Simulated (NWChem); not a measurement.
Species: InH2OF3; SMILES of its parts O.[F][In]([F])[F]

```xyz
7

In     0.0154     0.1944    -0.1144
F      1.9558     0.0778    -0.2594
F     -0.8732     1.8156     0.4739
F     -1.0123    -1.1772    -1.0942
O     -0.1760    -1.4961     1.3960
H     -0.6422    -2.0707     0.7586
H      0.6646    -1.9315     1.5960
```
Atoms are numbered in this order, from 1.

Results from NWChem. Geometry: optimised at PBE0/def2-SVP. def2 effective core potentials on In; no spin-orbit coupling. Level M06-L/def2-SVP: energy and gradient on several grids; changes count from the extra-fine grid, which is no exact limit either.

```
grid     size of the energy change (μHa)  largest change of a gradient component (μHa/bohr)  time, medium = 1 (rough)
-------  -------------------------------  -------------------------------------------------  ------------------------
xcoarse                            50000                                              10000                   about 1
coarse                              2000                                               2000                   about 1
medium                               200                                                300                   about 1
fine                                  10                                                400                         2
xfine                               < 10                                               < 30                         3
```
